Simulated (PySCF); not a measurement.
## Correlation energy of Pa⁷⁶⁺ (protactinium, charge +76)

[Ne] 3s2 3p3, high-spin 4S determinant. All numbers are calculated (PySCF 2.14, the spin-free X2C one-electron Hamiltonian (Gaussian nucleus), in an uncontracted even-tempered set (16 s from 27 bohr⁻², ratio 2.5; 13 p from 35 bohr⁻², ratio 2.5; 4 d from 130 bohr⁻², ratio 2.7; 4 f from 200 bohr⁻², ratio 2.7)). Frozen: 1s2; 13 electrons correlated; the 18 highest virtual orbitals of each spin left out.

```csv
level,correlation energy (mhartree)
CCSD,-596.66
(T),-0.27
CCSD(T),-596.93
```

Diagnostics: T1 = 7.5e-05, D1 = 0.0002, largest double amplitude 0.011.

Spin-orbit coupling is strong in this species (close to jj coupling), so the high-spin LS determinant is a model state, not a physical level.

Cost of the coupled-cluster step: of the order of 60 core-seconds, for 13 correlated electrons.

At this charge the one-electron X2C treatment keeps the bare 1/r₁₂, with no two-electron picture change or Breit term. The effect here is smaller than on the frozen 1s shell; and a scalar Hamiltonian misses the large spin-orbit splitting of the p shells, which matters for ns² → np² pairs.

Spin-orbit coupling is strong in this species, so the high-spin LS determinant is a model state.
